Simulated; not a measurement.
Reactions of `C=[C]([GaH2])[GaH][F]`.

Isolated molecules relaxed with PBE0-D4/def2-TZVP; ΔE leaves out vibrations. CBS: MP2 limit from def2 TZ/QZ plus the TZ coupled-cluster correction, frozen cores. This one scheme is used for every species. Functionals use def2-TZVPP. B3LYP here is the variant with VWN-RPA as its local correlation; programs differ in this. def2 core potentials past Kr. For Ga, I, In outer-core shells are correlated without core-valence functions, which leaves a few kJ/mol of doubt a bond. Scalar relativity is left out up to krypton. Each species was taken in one conformer, which may not be the lowest.

| reaction | B3LYP-D4 (kJ/mol) | LDA (SPW92) (kJ/mol) | ωB97M-V (kJ/mol) | B2PLYP (kJ/mol) |
| --- | --- | --- | --- | --- |
| `C=[C]([GaH2])[GaH][F]` + `[Cl][InH2]` → `[F][GaH][Cl]` + `C=[C]([GaH2])[InH2]` | 36 | 32 | 32 | 31 |
| `C=[C]([GaH2])[GaH][F]` + H₂O → `[OH][GaH][F]` + `C=[CH][GaH2]` | -54 | -52 | -55 | -62 |
| `C=[C]([GaH2])[GaH][F]` + `N=CO` → `O/C=[N]/[GaH2]` + `C=[CH][GaH][F]` | -39 | -39 | -35 | -42 |
| `C=[C]([GaH2])[GaH][F]` + `PP` → `P[PH][GaH2]` + `C=[CH][GaH][F]` | -45 | -65 | -46 | -45 |
| `C=[C]([GaH2])[GaH][F]` + `CC[SiH3]` → `[SiH3]C[CH2][GaH2]` + `C=[CH][GaH][F]` | 20 | 3 | 15 | 22 |
| `C=[C]([GaH2])[GaH][F]` + HI → `[GaH2][I]` + `C=[CH][GaH][F]` | -140 | -133 | -141 | -144 |

(1) Give the CCSD(T)/CBS values in the same order. (Best estimate.)

Largest T1 diagnostic: 0.016, for `O/C=[N]/[GaH2]`.

Results:

(1) The program gave: 33, -49, -32, -49, 17, -137 kJ/mol.

Wall times of runs on species here (2 to 13 atoms): PBE0-D4/def2-TZVPP single point (16 runs), 0.2 to 7.5 s each on 2 to 4 threads; PBE0-D4/def2-TZVP vibrational analysis (16 runs), 0.8 s to 6.4 min each on 2 to 4 threads, plus one NVIDIA H100 GPU for one of the runs. They ran on various AMD EPYC and Arm Neoverse processors (where recorded). Some hosts and some GPUs were shared with other jobs. The program was a development build.
